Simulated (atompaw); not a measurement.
## strontium (Sr): PAW (atompaw) pseudisation with LDA (PW92), scalar-relativistic reference atom.

atompaw 4.2.0.5 input, output lines left out:

```
Sr 38
LDA-PW scalarrelativistic loggrid 1500 logderivrange -5 5 251
5 5 4 0 0 0
5 0 1.5
5 1 0
4 2 0
0 0 0
c
c
c
v
v
c
c
v
v
c
v
2
3.00 2.25 2.20 3.00
n
n
y
0.6
n
custom polynom2 7 10 vanderbiltortho besselshape
3 1 ultrasoft
2.15
3.00
1.85
2.80
3.00
3.00
```

All-electron outer shells of the reference configuration (LDA (PW92), scalar-relativistic, ld1.x):

| shell | level (eV) | outermost node (bohr) | outermost maximum (bohr) |
| --- | --- | --- | --- |
| 3d | -131.30 | – | 0.38 |
| 4s | -43.96 | 0.59 | 1.19 |
| 4p | -25.88 | 0.61 | 1.32 |
| 5s | -6.03 | 1.64 | 3.49 |
| 4d | -4.06 | 0.65 | 2.09 |
| 5p | -3.35 | 1.94 | 4.48 |

Calculated quality:

```json
{
 "Cutoffs needed": "18 Ry and 21 Ry (the cutoffs (Ry, on a coarse ladder) from which the occupation-weighted sum of valence levels, in a spherical-Bessel basis at the reference potential, stays within 10 and 1 mRy of its value at 400 Ry)",
 "Ghost test": "no extra level below or beside the all-electron valence levels (s, p, d, f tested) (spherical-Bessel basis up to 400 Ry, 20 bohr box)",
 "Lowest eigenvalue of the overlap operator": "0.39 (s channel)",
 "Overlap eigenvalues printed by atompaw (projector basis)": "0.324, 0.472, 0.803, 191, 571, 2.12e+03",
 "Share of each valence orbital outside the PAW sphere": "4s 0 %, 5s 78 %, 4p 2 %, 5p 92 %, 4d 43 %"
}
```

Generation and tests took about 4.4 s on one core of a shared server CPU.
